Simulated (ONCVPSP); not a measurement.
Building the ONCV potential for curium (Cm) (PBE, scalar-relativistic).

Input for ONCVPSP 4.0.1:

```
# ATOM AND REFERENCE CONFIGURATION
# atsym  z   nc   nv     iexc    psfile
  Cm 96.00   13    5        4      upf
#
#   n    l    f
    1    0    2.00
    2    0    2.00
    2    1    6.00
    3    0    2.00
    3    1    6.00
    3    2   10.00
    4    0    2.00
    4    1    6.00
    4    2   10.00
    4    3   14.00
    5    0    2.00
    5    1    6.00
    5    2   10.00
    5    3    7.00
    6    0    2.00
    6    1    6.00
    6    2    1.00
    7    0    2.00
#
# PSEUDOPOTENTIAL AND OPTIMIZATION
# lmax
    3
#
#   l,   rc,      ep,       ncon, nbas, qcut
    0    2.10    0.00    4    9    6.70
    1    1.60    0.00    4    9    5.10
    2    4.00    0.00    5   10    3.10
    3    1.15    0.00    4    9   10.60
#
# LOCAL POTENTIAL
# lloc, lpopt,  rc(5),   dvloc0
    4    5    0.80    1.00
#
# VANDERBILT-KLEINMAN-BYLANDER PROJECTORs
# l, nproj, debl
    0    2    2.80
    1    1    1.70
    2    2    3.00
    3    2    1.70
#
# MODEL CORE CHARGE
# icmod, fcfact, rcfact
    2    0.75    0.85
#
# LOG DERIVATIVE ANALYSIS
# epsh1, epsh2, depsh
   -4.00    5.00    0.02
#
# OUTPUT GRID
# rlmax, drl
    6.00    0.01
#
# TEST CONFIGURATIONS
# ncnf
    4
# nvcnf
#   n    l    f
    5
    5    3    7.00
    6    0    2.00
    6    1    6.00
    6    2    1.00
    7    0    1.00
#
    5
    5    3    7.00
    6    0    2.00
    6    1    6.00
    6    2    1.00
    7    0    0.00
#
    5
    5    3    7.00
    6    0    2.00
    6    1    6.00
    6    2    0.00
    7    0    0.00
#
    5
    5    3    7.00
    6    0    1.00
    6    1    6.00
    6    2    1.00
    7    0    2.00
#
```

Command:

```bash
oncvpsp.x < Cm.dat > Cm.out
```

Output (shortened: citation, most of the input echo, consistency checks and plot data are left out):

```
ONCVPSP  (Optimized Norm-Conservinng Vanderbilt PSeudopotential)
scalar-relativistic version 4.0.1

#   n    l    f        energy (Ha)
    1    0    2.00    -4.7401446E+03
    2    0    2.00    -9.0109618E+02
    2    1    6.00    -7.3588666E+02
    3    0    2.00    -2.3071916E+02
    3    1    6.00    -1.8536744E+02
    3    2   10.00    -1.4883270E+02
    4    0    2.00    -6.0355105E+01
    4    1    6.00    -4.5581797E+01
    4    2   10.00    -3.1686437E+01
    4    3   14.00    -1.7283674E+01
    5    0    2.00    -1.3756149E+01
    5    1    6.00    -9.0951791E+00
    5    2   10.00    -4.4482646E+00
    5    3    7.00    -2.4988151E-01
    6    0    2.00    -2.0598901E+00
    6    1    6.00    -9.5364642E-01
    6    2    1.00    -7.3749538E-02
    7    0    2.00    -1.6635620E-01

Reference configufation results
  iterations    31
  all-electron total energy (Ha)   -3.12256561D+04

Begin loop to  construct optimized pseudo wave functions
and semi-local pseudopoentials for all angular momenta

Calculating optimized projector #   1

 for l=   0

    Fraction of norm inside rc  0.947357
    Optimizing pswf for qcut=   6.71 a_B^-1,  ecut=  22.50 Ha
    Residual kinetic energy error=  1.47D-07 Ha

    Energy error per electron        Cutoff
         Ha          eV             Ha
         0.01000     0.27211       11.36
         0.00100     0.02721       14.68
         0.00010     0.00272       17.25
         0.00001     0.00027       19.27

Calculating optimized projector #   2

 for l=   0

    Fraction of norm inside rc  0.062175
    Optimizing pswf for qcut=   6.71 a_B^-1,  ecut=  22.50 Ha
    Residual kinetic energy error=  1.56D-07 Ha

    Energy error per electron        Cutoff
         Ha          eV             Ha
         0.01000     0.27211        9.11
         0.00100     0.02721       13.27
         0.00010     0.00272       16.43
         0.00001     0.00027       18.96

Calculating optimized projector #   1

 for l=   1

    Fraction of norm inside rc  0.483973
    Optimizing pswf for qcut=   5.11 a_B^-1,  ecut=  13.04 Ha
    Residual kinetic energy error=  3.65D-03 Ha

    Energy error per electron        Cutoff
         Ha          eV             Ha
         0.01000     0.27211       10.88
         0.00100     0.02721       27.59
         0.00010     0.00272       97.59
         0.00001     0.00027      111.69

   Wellstate for l =  2  n = 11
     eigenvalue =   2.9263
     asymptotic potential =   3.4263
     half-point radius =  7.2388

Calculating optimized projector #   1

 for l=   2

    Fraction of norm inside rc  0.761847
    Optimizing pswf for qcut=   3.10 a_B^-1,  ecut=   4.80 Ha
    Residual kinetic energy error=  1.54D-04 Ha

    Energy error per electron        Cutoff
         Ha          eV             Ha
         0.01000     0.27211        3.15
         0.00100     0.02721        4.03
         0.00010     0.00272        5.97
         0.00001     0.00027       21.16

Calculating optimized projector #   2

 for l=   2

    Fraction of norm inside rc  0.193412
    Optimizing pswf for qcut=   3.10 a_B^-1,  ecut=   4.80 Ha
    Residual kinetic energy error=  3.31D-02 Ha

    Energy error per electron        Cutoff
         Ha          eV             Ha
         0.01000     0.27211        5.70
         0.00100     0.02721       19.55
         0.00010     0.00272       28.46
         0.00001     0.00027       30.83

   Wellstate for l =  3  n =  6
     eigenvalue =   1.4501
     asymptotic potential =   1.9501
     half-point radius =  2.9149

Calculating optimized projector #   1

 for l=   3

    Fraction of norm inside rc  0.529045
    Optimizing pswf for qcut=  10.60 a_B^-1,  ecut=  56.16 Ha
    Residual kinetic energy error=  2.09D-03 Ha

    Energy error per electron        Cutoff
         Ha          eV             Ha
         0.01000     0.27211       49.05
         0.00100     0.02721       75.73
         0.00010     0.00272      246.16
         0.00001     0.00027      284.68

Calculating optimized projector #   2

 for l=   3

    Fraction of norm inside rc  0.109887
    Optimizing pswf for qcut=  10.60 a_B^-1,  ecut=  56.16 Ha
    Residual kinetic energy error=  1.06D-03 Ha

    Energy error per electron        Cutoff
         Ha          eV             Ha
         0.01000     0.27211       46.27
         0.00100     0.02721       56.60
         0.00010     0.00272       90.80
         0.00001     0.00027      230.42

Construct Vanderbilt / Kleinmman-Bylander projectors

B matrix Hermiticity error, ll=   0
   1   2    2.1112E-04

  Orthonormal projector coefficients  1.9085E+01  2.8305E+00

B matrix Hermiticity error, ll=   2
   1   2    1.2333E-04

  Orthonormal projector coefficients  6.0788E+00 -1.4486E+00

B matrix Hermiticity error, ll=   3
   1   2    4.0881E-04

  Orthonormal projector coefficients -3.1612E+01  8.9480E+00

Model core correction analysis
  based on d2Exc/dn_idn_j

d2excae - all-electron derivatives

   -1.573484D-02   -1.537837D-02   -1.148866D-02   -3.873348D-03
   -1.951590D-03
   -1.537820D-02   -2.237477D-02   -1.769482D-02   -4.355264D-03
   -1.338604D-03
   -1.148846D-02   -1.769476D-02   -1.992043D-02   -9.036160D-03
   -3.172089D-03
   -3.873200D-03   -4.355156D-03   -9.036036D-03   -1.626891D-02
   -1.696286D-02
   -1.951287D-03   -1.338397D-03   -3.171348D-03   -1.696037D-02
   -2.337618D-02

d2excps - pseudofunction derivatives with no core correction

   -3.043500D-02   -2.425344D-02   -1.510215D-02   -3.933182D-03
   -2.747532D-03
   -2.425366D-02   -2.552342D-02   -1.930864D-02   -4.223338D-03
   -1.653205D-03
   -1.510215D-02   -1.930865D-02   -2.081959D-02   -8.890096D-03
   -3.297557D-03
   -3.933019D-03   -4.223188D-03   -8.889908D-03   -1.737641D-02
   -1.748105D-02
   -2.747286D-03   -1.653019D-03   -3.296791D-03   -1.747857D-02
   -2.338399D-02

rms 2nd derivative error    4.094034E-03

amplitude prefactor, scale prefactor
   17.0594    1.1058

d2excps - pseudofunction derivatives with core correction

   -1.699339D-02   -1.683225D-02   -1.281122D-02   -3.827517D-03
   -2.024786D-03
   -1.683211D-02   -2.077797D-02   -1.778897D-02   -4.185545D-03
   -1.201678D-03
   -1.281101D-02   -1.778888D-02   -2.050060D-02   -8.938357D-03
   -3.135524D-03
   -3.827341D-03   -4.185388D-03   -8.938151D-03   -1.739152D-02
   -1.746862D-02
   -2.024479D-03   -1.201465D-03   -3.134762D-03   -1.746614D-02
   -2.334103D-02

rms 2nd derivative error    7.515021E-04

Pseudoatom total energy  -96.117545

Diagnostic tests using Vanderbilt-Kleinman-Bylander pseudopotentials
  1 or more projectors used as specified by nproj input data

   l    rcore       rmatch      e in        delta e   norm test  slope test

   0   2.1044624   2.1683584  -2.0598901   0.0000007   1.0001659   1.0001590
   0   2.1044624   2.1683584  -0.1663562   0.0000022   1.0000348   1.0000297

   1   1.6078000   1.6566163  -0.9536464  -0.0000085   0.9999997   1.0000309

   2   4.0153470   4.1372616  -0.0737495  -0.0000001   0.9999462   0.9999478
   2   4.0153470   4.1372616   2.9262505   0.0000224   0.9999903   0.9999903

   3   1.1501252   1.1850455  -0.2498815  -0.0000295   1.0002245   1.0000043
   3   1.1501252   1.1850455   1.4501185  -0.0002508   1.0006638   1.0006638

 Testing for bound ghosts
   n   l    E NL Schr. Eq   E Basis Diag.   E Cutoff

       0                      -28.518863     79.27  WARNING - GHOST(-)
   1   0       -2.059889       -2.059887     79.27
   2   0       -0.166354       -0.137198     79.27

       1                      -16.163227    116.67  WARNING - GHOST(-)
   2   1       -0.953655       -0.952748    116.67

       2                       -7.032014     34.39  WARNING - GHOST(-)
   3   2       -0.073750       -0.073595     34.39

   4   3       -0.249911       -0.237912    372.67

 Testing for highly-localized positive-energy ghosts
       l    <radius>/rc     E Basis Diag.   E Cutoff

       0        0.996228        2.865065     79.27  WARNING - GHOST(+)

       3        0.984662       35.178833    372.67  WARNING - GHOST(+)

Test configuration 0

   n   l     f        eae           eps        diff
   1   0  2.0000-4740.14456048
   2   0  2.0000 -901.09617575
   2   1  6.0000 -735.88666350
   3   0  2.0000 -230.71916130
   3   1  6.0000 -185.36743884
   3   2 10.0000 -148.83270103
   4   0  2.0000  -60.35510509
   4   1  6.0000  -45.58179679
   4   2 10.0000  -31.68643659
   4   3 14.0000  -17.28367390
   5   0  2.0000  -13.75614870
   5   1  6.0000   -9.09517914
   5   2 10.0000   -4.44826456
   5   3  7.0000   -0.24988151   -0.24991105   -2.95D-05
   6   0  2.0000   -2.05989006   -2.05988935    7.10D-07
   6   1  6.0000   -0.95364642   -0.95365496   -8.54D-06
   6   2  1.0000   -0.07374954   -0.07374965   -1.16D-07
   7   0  2.0000   -0.16635620   -0.16635405    2.16D-06

    Total energies and differences
      AE_ref= -3.12256561D+04  AE_tst= -3.12256561D+04  dif=  0.00D+00
      PS_ref= -9.61175450D+01  PS_tst= -9.61175450D+01  dif= -5.26D-13
      PSP excitation error=  5.26D-13

Test configuration 1

   n   l     f        eae           eps        diff
   1   0  2.0000-4740.38169311
   2   0  2.0000 -901.33230017
   2   1  6.0000 -736.12279464
   3   0  2.0000 -230.95495246
   3   1  6.0000 -185.60323064
   3   2 10.0000 -149.06846491
   4   0  2.0000  -60.59098764
   4   1  6.0000  -45.81767896
   4   2 10.0000  -31.92229946
   4   3 14.0000  -17.51950372
   5   0  2.0000  -13.99198447
   5   1  6.0000   -9.33104959
   5   2 10.0000   -4.68413929
   5   3  7.0000   -0.48560175   -0.48695712   -1.36D-03
   6   0  2.0000   -2.29636862   -2.29745028   -1.08D-03
   6   1  6.0000   -1.18986085   -1.19053335   -6.72D-04
   6   2  1.0000   -0.28776700   -0.28778756   -2.06D-05
   7   0  1.0000   -0.36333840   -0.36352307   -1.85D-04

    Total energies and differences
      AE_ref= -3.12256561D+04  AE_tst= -3.12253936D+04  dif=  2.62D-01
      PS_ref= -9.61175450D+01  PS_tst= -9.58548687D+01  dif=  2.63D-01
      PSP excitation error= -2.15D-04

Test configuration 2

   n   l     f        eae           eps        diff
   1   0  2.0000-4740.65808961
   2   0  2.0000 -901.60723908
   2   1  6.0000 -736.39774501
   3   0  2.0000 -231.22917734
   3   1  6.0000 -185.87745222
   3   2 10.0000 -149.34267322
   4   0  2.0000  -60.86531688
   4   1  6.0000  -46.09200579
   4   2 10.0000  -32.19659781
   4   3 14.0000  -17.79373307
   5   0  2.0000  -14.26617465
   5   1  6.0000   -9.60530148
   5   2 10.0000   -4.95844782
   5   3  7.0000   -0.75912381   -0.76233373   -3.21D-03
   6   0  2.0000   -2.57127841   -2.57390947   -2.63D-03
   6   1  6.0000   -1.46269050   -1.46446311   -1.77D-03
   6   2  1.0000   -0.53375787   -0.53345200    3.06D-04

    Total energies and differences
      AE_ref= -3.12256561D+04  AE_tst= -3.12249220D+04  dif=  7.34D-01
      PS_ref= -9.61175450D+01  PS_tst= -9.53825555D+01  dif=  7.35D-01
      PSP excitation error= -9.64D-04

Test configuration 3

psatom: WARNING lschvkbb convergence error n,l,iter=   3   2   3
ea(ii),et,emin,emax -7.374965E-02 -8.112462E-02 -8.112462E-02 -8.112462E-02
run_config: WARNING for fully non-local PS atom, stg. 1
 WARNING no output for configuration 4

Test configuration 4

   n   l     f        eae           eps        diff
   1   0  2.0000-4740.60489315
   2   0  2.0000 -901.54486250
   2   1  6.0000 -736.33549997
   3   0  2.0000 -231.16057648
   3   1  6.0000 -185.80881464
   3   2 10.0000 -149.27412761
   4   0  2.0000  -60.79726181
   4   1  6.0000  -46.02393212
   4   2 10.0000  -32.12832788
   4   3 14.0000  -17.72484799
   5   0  2.0000  -14.19616601
   5   1  6.0000   -9.53532142
   5   2 10.0000   -4.88650618
   5   3  7.0000   -0.66402406   -0.67029526   -6.27D-03
   6   0  1.0000   -2.46662362   -2.47225661   -5.63D-03
   6   1  6.0000   -1.33103741   -1.33342566   -2.39D-03
   6   2  1.0000   -0.36548087   -0.36108375    4.40D-03
   7   0  2.0000   -0.41077256   -0.41179546   -1.02D-03

    Total energies and differences
      AE_ref= -3.12256561D+04  AE_tst= -3.12234017D+04  dif=  2.25D+00
      PS_ref= -9.61175450D+01  PS_tst= -9.38579039D+01  dif=  2.26D+00
      PSP excitation error= -5.25D-03
```

Note: ghosts flagged at negative energy: s at -776.0 eV, p at -439.8 eV, d at -191.4 eV; GHOST(+) flagged for s at 78.0 eV. A true bound ghost makes a file unfit for plane-wave use.

The run took about 7.5 s on one core of a shared server CPU.
